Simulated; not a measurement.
Other settings, tried on Ru(C5H4COMe)2 (C₁₄H₁₄O₂Ru).

```yaml
crystal:
  periodic: [false, false, false]
  atoms:
    - {symbol: Ru, position_ang: [0.018345, -0.004230, 0.000496]}
    - {symbol: C, position_ang: [-0.568591, -0.955834, 1.853548]}
    - {symbol: C, position_ang: [-1.337204, -2.232246, 1.826238]}
    - {symbol: C, position_ang: [-0.531190, -3.519047, 1.780200]}
    - {symbol: O, position_ang: [-2.563260, -2.230368, 1.840266]}
    - {symbol: C, position_ang: [-1.181866, 0.354516, 1.782304]}
    - {symbol: C, position_ang: [-0.132526, 1.331031, 1.730745]}
    - {symbol: C, position_ang: [1.134334, 0.641099, 1.767821]}
    - {symbol: C, position_ang: [0.872487, -0.771499, 1.840477]}
    - {symbol: H, position_ang: [-1.218515, -4.378825, 1.687144]}
    - {symbol: H, position_ang: [0.178345, -3.507511, 0.927800]}
    - {symbol: H, position_ang: [0.073119, -3.630052, 2.704764]}
    - {symbol: H, position_ang: [-2.262699, 0.535093, 1.774217]}
    - {symbol: H, position_ang: [-0.271089, 2.417434, 1.661263]}
    - {symbol: H, position_ang: [2.125050, 1.112212, 1.758995]}
    - {symbol: H, position_ang: [1.628164, -1.563208, 1.905567]}
    - {symbol: C, position_ang: [-0.058574, 1.108267, -1.854380]}
    - {symbol: C, position_ang: [-0.155569, 2.595109, -1.830044]}
    - {symbol: C, position_ang: [1.151055, 3.368367, -1.781028]}
    - {symbol: O, position_ang: [-1.245634, 3.156227, -1.847863]}
    - {symbol: C, position_ang: [-1.205243, 0.225793, -1.786627]}
    - {symbol: C, position_ang: [-0.721525, -1.123400, -1.731363]}
    - {symbol: C, position_ang: [0.720822, -1.092094, -1.762532]}
    - {symbol: C, position_ang: [1.136985, 0.282975, -1.835277]}
    - {symbol: H, position_ang: [0.934873, 4.447983, -1.691653]}
    - {symbol: H, position_ang: [1.772715, 3.034629, -0.925251]}
    - {symbol: H, position_ang: [1.742518, 3.186969, -2.702760]}
    - {symbol: H, position_ang: [-2.248370, 0.561572, -1.783322]}
    - {symbol: H, position_ang: [-1.343654, -2.024868, -1.663380]}
    - {symbol: H, position_ang: [1.384667, -1.965422, -1.749871]}
    - {symbol: H, position_ang: [2.172051, 0.639307, -1.896502]}
basis:
  gaussian: {orbitals: def2-SVP}
hamiltonian: {xc: {name: revPBE}, dispersion: d4}
scf: {omitted_lower_state_checks: [starts]}
```

```sh
$ dft run in.yaml --threads 2 --pin off --events-out ev --progress --plain --max-ram 22528MiB --backend cuda --devices 0, --max-vram 18GiB
```

It prints (some lines left out):

```
Functional definition: revPBE
3609 factors; their error is unknown
mean field evaluation 1: about -21382.3983 eV, gradient 1.0e2 eV
mean field evaluation 2: about -21349.9571 eV, gradient 1.6e2 eV
mean field evaluation 4: about -21406.7659 eV, gradient 2.0e1 eV
mean field evaluation 8: about -21407.5152 eV, gradient 2.2e-1 eV
mean field evaluation 16: about -21407.3280 eV, gradient 7.4e-3 eV
mean field -21407.32804591 eV, -786.7047952789 hartree, gradient 7.4e-5 eV, S^2 0.000000; 0 other end points of the search recorded, 0 dependent functions left out
reference -21407.32812204 eV, -786.7047980767 hartree; 65, 65 occupied and 260, 260 virtual orbitals, 3609 factors
Total energy: -21410.56448237 eV, -786.8237321254 hartree
Checks for a lower state left out: starts
```

Run time 3.8 s (2 threads of AMD EPYC 7R13 on a shared host and a share (18 GiB) of an NVIDIA H100 80GB HBM3), peak host memory 1 GiB.

In the def2 sets Ru takes a core potential; there is no spin–orbit coupling.
